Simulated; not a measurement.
All-electron atom: U32+ in [Kr] 4d10 4f14.

All-electron calculation, non-relativistic Kohn-Sham, exchange-only PBE, spin-polarised, spherical densities, point nucleus; relativity is left out, which matters for an element this heavy. Program: a radial shooting solver on a logarithmic mesh with Libxc functionals.

Energy parts (eV):
part                   energy
total              -685777.34
kinetic             685777.34
electron-nucleus  -1568959.17
Hartree             208169.08
exchange            -10764.59

Orbitals (lengths in bohr, moments of r in powers of bohr):
orbital  occ.  eigenvalue (eV)       <r^4>
1s          2        -101402.8   3.277e-07
2s          2        -18348.53  0.00005120
2p          6        -17785.46  0.00003172
3s          2        -5290.741    0.001637
3p          6        -5015.551    0.001419
3d         10        -4502.571   0.0009029
4s          2        -1974.054     0.02998
4p          6        -1846.410     0.03047
4d         10        -1608.969     0.03064
4f         14        -1281.137     0.02809

The highest occupied level is 4f at -1281.1 eV. The electron density at the nucleus is 5.613e+05 e/bohr^3. The density falls to 0.001 e/bohr^3 at r = 1.11 bohr. Virial ratio -V/T = 2.00000. Summed over all electrons, <r^2> = 4.923 bohr^2, which gives a Langevin (diamagnetic) susceptibility term of -3.9 x 10^-6 cm^3/mol.

Time and hardware: the run behind this took 0.29 s on one thread (processor not recorded).
